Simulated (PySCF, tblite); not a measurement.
Isomers of C3H7NSi2, one GFN2-xTB conformer each. Single-point energies are computed at PBE0/pcSseg-1 (PySCF, gas phase, no added dispersion term), electronic only.

Task: Rank them by PBE0/pcSseg-1 energy, lowest first (kJ/mol).
A. `[CH2:1]=[CH:2][SiH2:3][SiH2:4][C:5]#[N:6]` with C1–C2–Si3–Si4 -11°, C2–Si3–Si4–C5 54°
B. `N#CC1[SiH2]C[SiH2]1`
C. `C(=C(\C#N)[SiH3])/[SiH3]`

Result: B (0.0), A (66.0), C (115.8).

As drawn, the lowest has a four-membered ring, which the highest lacks; the highest has a C=C bond outside aromatic rings, which the lowest lacks. GFN2-xTB itself gives, in the same order: 0.0, 101.7, 16.2. Both levels put the same isomer lowest; measured from each level's own lowest isomer, the values differ by up to 99.6 kJ/mol (N#C/C([SiH3])=C/[SiH3]: 16.2 against 115.8).

Task: Which frontier levels, dipoles and rotational constants go with these structures?

Result: 
| SMILES | HOMO (eV, PBE0/pcSseg-1) | LUMO (eV) | dipole (D) | A, B, C (MHz) |
| --- | --- | --- | --- | --- |
| N#CC1[SiH2]C[SiH2]1 | -8.07 | -0.73 | 4.86 | 3346, 1961, 1385 |
| C=C[SiH2][SiH2]C#N | -8.32 | -0.80 | 3.63 | 2915, 1573, 1138 |
| N#C/C([SiH3])=C/[SiH3] | -8.26 | -2.23 | 3.94 | 3257, 1415, 1010 |

Task: What happens when harmonic zero-point energies from GFN2-xTB frequencies are added?

Result: 
| SMILES | ZPE (kJ/mol) | electronic (kJ/mol) | with ZPE (kJ/mol) |
| --- | --- | --- | --- |
| N#CC1[SiH2]C[SiH2]1 | 220.4 | 0.0 | 0.0 |
| C=C[SiH2][SiH2]C#N | 215.1 | 66.0 | 60.8 |
| N#C/C([SiH3])=C/[SiH3] | 203.5 | 115.8 | 99.0 |

The zero-point energies span 16.9 kJ/mol. The order is unchanged.

Task: As an exercise, what shares would exp(−E/RT) give at 2000 K from these electronic energies alone (no entropy, no degeneracies)?

Result: RT = 16.629 kJ/mol: N#CC1[SiH2]C[SiH2]1 98.1 %, C=C[SiH2][SiH2]C#N 1.8 %, N#C/C([SiH3])=C/[SiH3] 0.1 %.

Wall-clock times with 13 atoms in the input, where recorded: PBE0/pcSseg-1 NMR shielding in PySCF (3 runs), 12 to 37 s each. They ran on one thread of Arm Neoverse N1 or Arm Neoverse V2 (where recorded). The times give a sense of scale. Some hosts were shared, so the times are rough.
